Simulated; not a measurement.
mer-MnBr3(py)3 (C15H15Br3MnN3). The state is a quintet with charge 0. Geometry r2SCAN-D4/def2-SVP.

```xyz
37

Br   -2.151   -0.726   -1.392
Br    1.412    2.248    0.261
Br   -1.284    2.631   -1.959
C     1.705   -1.043    0.609
C     2.251   -2.081    1.361
C     1.402   -2.871    2.138
C     0.033   -2.597    2.123
C    -0.437   -1.555    1.325
C     1.021   -1.209   -2.706
C     1.772   -1.649   -3.795
C     2.529   -0.715   -4.506
C     2.504    0.620   -4.098
C     1.730    0.971   -2.992
C    -1.188    1.553    2.450
C    -1.943    1.997    3.536
C    -3.296    2.282    3.338
C    -3.839    2.110    2.064
C    -3.012    1.654    1.036
Mn   -0.407    0.837   -0.622
N     0.386   -0.790    0.587
N     1.004    0.072   -2.309
N    -1.713    1.379    1.228
H     2.331   -0.371    0.015
H     3.330   -2.254    1.338
H     1.801   -3.687    2.747
H    -0.674   -3.184    2.713
H    -1.503   -1.325    1.246
H     0.386   -1.896   -2.135
H     1.753   -2.704   -4.080
H     3.125   -1.023   -5.371
H     3.075    1.387   -4.627
H     1.677    2.003   -2.628
H    -0.117    1.347    2.545
H    -1.470    2.124    4.513
H    -3.916    2.640    4.166
H    -4.891    2.326    1.859
H    -3.388    1.499    0.019
```

Single mean-field runs in def2-SVP, def2-TZVP are fitted with def2-universal-jkfit. At HF/STO-3G, r2SCAN-D4/def2-TZVP, r2SCANh-D4/def2-TZVP, PBE0-D4/def2-TZVP the charge 0 quintet is spin-contaminated (final ⟨S²⟩ up to 8.82, 6.00 for a pure state).

**Question.** Estimate the α-spin orbital energies around the gap (eV) with HF/STO-3G, PBE-D4/def2-SVP, r2SCAN-D4/def2-TZVP, r2SCANh-D4/def2-TZVP, PBE0-D4/def2-TZVP.

**Answer.** 
```
orbital  HF/STO-3G  PBE-D4/def2-SVP  r2SCAN-D4/def2-TZVP  r2SCANh-D4/def2-TZVP  PBE0-D4/def2-TZVP
 HOMO−5      -6.52            -5.56                -6.08                 -6.58              -7.10
 HOMO−4      -6.34            -5.37                -6.04                 -6.54              -7.03
 HOMO−3      -6.20            -5.25                -5.88                 -6.40              -6.91
 HOMO−2      -5.93            -5.20                -5.80                 -6.28              -6.77
 HOMO−1      -5.79            -4.89                -5.42                 -5.84              -6.50
   HOMO      -5.27            -4.29                -5.02                 -5.80              -6.29
   LUMO       5.40            -3.58                -4.06                 -3.93              -3.50
 LUMO+1       6.36            -2.57                -2.58                 -2.26              -1.81
 LUMO+2       6.38            -2.10                -2.09                 -1.76              -1.31
 LUMO+3       6.77            -2.09                -2.08                 -1.74              -1.30
 LUMO+4       7.09            -2.02                -1.95                 -1.61              -1.18
 LUMO+5       7.44            -1.56                -1.48                 -1.12              -0.70
 β HOMO      -5.36            -4.86                -5.41                 -5.85              -6.31
 β LUMO       6.27            -2.96                -2.89                 -2.49              -2.03
```

Run times: 5 timed runs behind this (inputs of 37 atoms) needed 2.8 to 14 s of wall time each (median 8.5 s), on one NVIDIA H100 GPU, with 2 threads of AMD EPYC 7R13. Of these: PBE-D4/def2-SVP single point, 6 s; PBE0-D4/def2-TZVP single point, 8.5 s; r2SCANh-D4/def2-TZVP single point, 12 s; r2SCAN-D4/def2-TZVP single point, 14 s. Launch command: `dft run in.yaml --threads 2 --pin off --events-out ev --progress --plain --max-ram 22528MiB --backend cuda --devices 0, --max-vram 18GiB`. The times give a sense of scale, and aren't a controlled comparison. The hosts and some GPUs were shared with other jobs. The program was a development build.
